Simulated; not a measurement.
Ts0.2+, 116.8 electrons, occupied as [Rn] 5f14 6d(up 5, down 4.8) 7s2 7p5 (fractional occupations, a model configuration).

Method: scalar-relativistic Kohn-Sham, SCAN, spin-polarised, spherical densities, finite nucleus; open shells are filled with parallel spins first (spin-orbit coupling, left out, can overturn this in heavy ions); meta-GGA in the generalised Kohn-Sham scheme; Fermi nuclear charge, rms radius 6.13 fm (estimated from 0.836 A^(1/3) + 0.57 fm); computed with a radial shooting solver on a logarithmic mesh with Libxc functionals.

Energy parts (eV):
| part | energy |
|---|---|
| total | -1439385.85 |
| kinetic | 1989583.81 |
| electron-nucleus | -3910952.10 |
| Hartree | 502219.37 |
| exchange-correlation | -20236.94 |

Orbitals (lengths in bohr, moments of r in powers of bohr; r(max) is where P^2 peaks):
| orbital | occ. | eigenvalue (eV) | r(max) |
|---|---|---|---|
| 1s up | 1 | -217482.2 | 0.004615 |
| 1s down | 1 | -217482.2 | 0.004615 |
| 2s up | 1 | -45370.89 | 0.03125 |
| 2s down | 1 | -45370.87 | 0.03125 |
| 2p up | 3 | -32884.25 | 0.02995 |
| 2p down | 3 | -32884.23 | 0.02995 |
| 3s up | 1 | -12326.59 | 0.09144 |
| 3s down | 1 | -12326.57 | 0.09144 |
| 3p up | 3 | -9011.525 | 0.1017 |
| 3p down | 3 | -9011.506 | 0.1017 |
| 3d up | 5 | -7183.900 | 0.08485 |
| 3d down | 5 | -7183.877 | 0.08485 |
| 4s up | 1 | -3625.093 | 0.2034 |
| 4s down | 1 | -3625.062 | 0.2034 |
| 4p up | 3 | -2554.271 | 0.2315 |
| 4p down | 3 | -2554.250 | 0.2315 |
| 4d up | 5 | -1857.656 | 0.2349 |
| 4d down | 5 | -1857.630 | 0.2349 |
| 4f up | 7 | -1237.082 | 0.1975 |
| 4f down | 7 | -1237.053 | 0.1975 |
| 5s up | 1 | -994.9745 | 0.4033 |
| 5s down | 1 | -994.9318 | 0.4033 |
| 5p down | 3 | -635.9848 | 0.4685 |
| 5p up | 3 | -635.9843 | 0.4685 |
| 5d down | 5 | -376.8741 | 0.5129 |
| 5d up | 5 | -376.8732 | 0.5129 |
| 6s up | 1 | -207.7506 | 0.7853 |
| 6s down | 1 | -207.6491 | 0.7853 |
| 5f up | 7 | -143.4768 | 0.5543 |
| 5f down | 7 | -143.4311 | 0.5543 |
| 6p up | 3 | -105.8520 | 0.9545 |
| 6p down | 3 | -105.7039 | 0.9546 |
| 6d up | 5 | -33.8515 | 1.176 |
| 6d down | 4.8 | -33.6699 | 1.175 |
| 7s up | 1 | -26.8879 | 1.680 |
| 7s down | 1 | -26.2501 | 1.676 |
| 7p up | 3 | -8.4638 | 2.333 |
| 7p down | 2 | -7.5019 | 2.347 |

The highest occupied level is 7p down at -7.502 eV. The spin density at the nucleus is -194.9 e/bohr^3 (1s -2.8, 2s 0.2, 3s 2.5, 4s 6.1, 5s 10.2, 6s -27.6, 7s -183.4). The electron density at the nucleus is 6.515e+07 e/bohr^3 (large components only). Summed over all electrons, <r^2> = 94.23 bohr^2, which gives a Langevin (diamagnetic) susceptibility term of -74.6 x 10^-6 cm^3/mol.

Run time: the calculation behind this needed 0.64 s on one thread (processor not recorded).
